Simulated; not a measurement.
## Nudged elastic band run: CH$_{2}$BrNO

Input:

```yaml
crystal:
  periodic: [false, false, false]
  atoms:
    - { symbol: "N", position_ang: [0.069202, 0.791189, -0.890079] }
    - { symbol: C, position_ang: [-0.295347, -0.168072, -0.171059] }
    - { symbol: O, position_ang: [0.202962, -0.644422, 0.975793] }
    - { symbol: Br, position_ang: [-1.793841, -1.20901, -0.670796] }
    - { symbol: H, position_ang: [0.888472, 1.278362, -0.518269] }
    - { symbol: H, position_ang: [0.970752, -0.111948, 1.22821] }
basis:
  gaussian: { orbitals: def2-SVP }
hamiltonian:
  xc: pbe0
neb:
  order_check: false
  images: 8
  f_tol: 0.05
  max_iterations: 57
  climbing: false
  final_atoms:
    - { symbol: "N", position_ang: [0.04415955, 0.88992396, -1.03552994] }
    - { symbol: C, position_ang: [-0.12718079, 0.00173185, -0.1781145] }
    - { symbol: O, position_ang: [0.59935603, -0.21405432, 0.92109619] }
    - { symbol: Br, position_ang: [-1.57078552, -1.24816258, -0.36607568] }
    - { symbol: H, position_ang: [0.84921788, 1.47539027, -0.79806178] }
    - { symbol: H, position_ang: [0.24743285, -0.96873017, 1.4104857] }
  initial_path:
    images:
      - { positions_ang: [[0.069202, 0.791189, -0.890079], [-0.295347, -0.168072, -0.171059], [0.202962, -0.644422, 0.975793], [-1.793841, -1.20901, -0.670796], [0.888472, 1.278362, -0.518269], [0.970752, -0.111948, 1.22821]] }
      - { positions_ang: [[0.06368081, 0.80129516, -0.89097856], [-0.2816203, -0.17256218, -0.18108446], [0.29939922, -0.64266779, 0.90607425], [-1.7897225, -1.18910814, -0.63038272], [0.88965712, 1.28059902, -0.5540927], [0.86080564, -0.14145708, 1.30426419]] }
      - { positions_ang: [[0.05815962, 0.81140133, -0.89187812], [-0.2678936, -0.17705236, -0.19110993], [0.39583645, -0.64091357, 0.8363555], [-1.78560399, -1.16920628, -0.58996943], [0.89084224, 1.28283605, -0.58991641], [0.75085928, -0.17096617, 1.38031839]] }
      - { positions_ang: [[0.05263844, 0.82150749, -0.89277768], [-0.25416689, -0.18154254, -0.20113539], [0.49227367, -0.63915936, 0.76663675], [-1.78148549, -1.14930442, -0.54955615], [0.89202735, 1.28507307, -0.62574011], [0.64091292, -0.20047525, 1.45637258]] }
      - { positions_ang: [[0.04711725, 0.83161365, -0.89367724], [-0.24044019, -0.18603272, -0.21116085], [0.5887109, -0.63740514, 0.696918], [-1.77736698, -1.12940256, -0.50914287], [0.89321247, 1.2873101, -0.66156382], [0.53096656, -0.22998433, 1.53242677]] }
      - { positions_ang: [[0.04433475, 0.8425842, -0.90983845], [-0.22175506, -0.16716563, -0.2119448], [0.63275468, -0.58958651, 0.69084058], [-1.75258304, -1.13375284, -0.47528505], [0.8888509, 1.30920213, -0.69265191], [0.45059776, -0.32518235, 1.55267963]] }
      - { positions_ang: [[0.04429095, 0.85441914, -0.94126132], [-0.19811149, -0.12494126, -0.20348722], [0.62440502, -0.49570346, 0.74840448], [-1.70713366, -1.16235528, -0.44798271], [0.87894265, 1.35074916, -0.71900437], [0.39980653, -0.48606931, 1.51713115]] }
      - { positions_ang: [[0.04424715, 0.86625408, -0.97268419], [-0.17446792, -0.08271689, -0.19502965], [0.61605536, -0.40182041, 0.80596839], [-1.66168428, -1.19095771, -0.42068037], [0.86903439, 1.3922962, -0.74535684], [0.34901531, -0.64695626, 1.48158266]] }
      - { positions_ang: [[0.04420335, 0.87808902, -1.00410707], [-0.15082435, -0.04049252, -0.18657208], [0.60770569, -0.30793737, 0.86353229], [-1.6162349, -1.21956015, -0.39337802], [0.85912614, 1.43384323, -0.77170931], [0.29822408, -0.80784322, 1.44603418]] }
      - { positions_ang: [[0.04415955, 0.88992396, -1.03552994], [-0.12718079, 0.00173185, -0.1781145], [0.59935603, -0.21405432, 0.92109619], [-1.57078552, -1.24816258, -0.36607568], [0.84921788, 1.47539027, -0.79806178], [0.24743285, -0.96873017, 1.4104857]] }
```

Run as:

```bash
$ dft run input.yaml --threads 1 --pin off --max-ram 2048MiB --backend cpu --events-out ev --progress --plain --runs-dir out
```

Output, in part (warnings, iteration lines, the closing report on the highest movable image, with atoms numbered from 0):

```
NEB end point (image 0): max|allowed force component| = 1.421e-2 eV/Å (the criterion of neb.relax_end_points is 1.000e-2)
NEB end point (image 9): max|allowed force component| = 5.143e-3 eV/Å (the criterion of neb.relax_end_points is 1.000e-2)
NEB iter   1: max|band force component| = 1.901e1 eV/Å  barrier→ = 1.7738 eV  barrier← = 1.9051 eV  Δτ_max = 0.1496 Å  (258 SCF iters)
NEB iter   2: max|band force component| = 1.893e0 eV/Å  barrier→ = 0.2781 eV  barrier← = 0.4095 eV  Δτ_max = 0.0576 Å  (243 SCF iters)
NEB iter   3: max|band force component| = 1.029e0 eV/Å  barrier→ = 0.2111 eV  barrier← = 0.3424 eV  Δτ_max = 0.1069 Å  (252 SCF iters)
NEB iter   4: max|band force component| = 7.896e-1 eV/Å  barrier→ = 0.2014 eV  barrier← = 0.3328 eV  Δτ_max = 0.0856 Å  (245 SCF iters)
NEB iter   5: max|band force component| = 2.085e-1 eV/Å  barrier→ = 0.1913 eV  barrier← = 0.3227 eV  Δτ_max = 0.0076 Å  (246 SCF iters)
NEB iter   6: max|band force component| = 7.552e-2 eV/Å  barrier→ = 0.1908 eV  barrier← = 0.3221 eV  Δτ_max = 0.0046 Å  (209 SCF iters)
NEB iter   7: max|band force component| = 2.884e-2 eV/Å  barrier→ = 0.1907 eV  barrier← = 0.3221 eV  Δτ_max = 0.0000 Å  (411 SCF iters)
Total energy: -74627.02670544 eV, -2742.4926474095 hartree
Atom 0 at     0.008838     0.872037    -0.921338 Å, force     0.003432    -0.000807    -0.009228 eV/Å
Atom 1 at    -0.196727    -0.143467    -0.220185 Å, force    -0.008251     0.012827    -0.009620 eV/Å
Atom 2 at     0.608301    -0.692728     0.712076 Å, force     0.034510     0.005935    -0.010126 eV/Å
Atom 3 at    -1.789769    -1.152952    -0.492800 Å, force     0.005895     0.004168     0.019006 eV/Å
Atom 4 at     0.914509     1.285407    -0.677652 Å, force     0.001175     0.002146    -0.010011 eV/Å
Atom 5 at     0.497048    -0.232198     1.553699 Å, force    -0.036762    -0.024269     0.019979 eV/Å
Dipole moment:     0.296102     0.174852     0.521215 e Å
```

The run converged. No image climbed, so the highest image needn't sit at the top of the path.

Final band (atoms are numbered from 1 in the order of the input):

```json
{"image": "0", "path coordinate (Å)": "0.00", "energy (eV)": "0.000", "dihedral Br4–C2–O3–H6 (°)": "180"}
{"image": "1", "path coordinate (Å)": "0.22", "energy (eV)": "0.031", "dihedral Br4–C2–O3–H6 (°)": "-160"}
{"image": "2", "path coordinate (Å)": "0.44", "energy (eV)": "0.104", "dihedral Br4–C2–O3–H6 (°)": "-140"}
{"image": "3", "path coordinate (Å)": "0.66", "energy (eV)": "0.172", "dihedral Br4–C2–O3–H6 (°)": "-120"}
{"image": "4", "path coordinate (Å)": "0.87", "energy (eV)": "0.191", "dihedral Br4–C2–O3–H6 (°)": "-100"}
{"image": "5", "path coordinate (Å)": "1.09", "energy (eV)": "0.148", "dihedral Br4–C2–O3–H6 (°)": "-81"}
{"image": "6", "path coordinate (Å)": "1.31", "energy (eV)": "0.062", "dihedral Br4–C2–O3–H6 (°)": "-61"}
{"image": "7", "path coordinate (Å)": "1.53", "energy (eV)": "-0.032", "dihedral Br4–C2–O3–H6 (°)": "-41"}
{"image": "8", "path coordinate (Å)": "1.75", "energy (eV)": "-0.104", "dihedral Br4–C2–O3–H6 (°)": "-21"}
{"image": "9", "path coordinate (Å)": "1.96", "energy (eV)": "-0.131", "dihedral Br4–C2–O3–H6 (°)": "0"}
```

Time of the run: 2.3 min on 1 thread of Intel(R) Xeon(R) Platinum 8488C (Sapphire Rapids), on a shared host, peak memory 0.19 GiB.
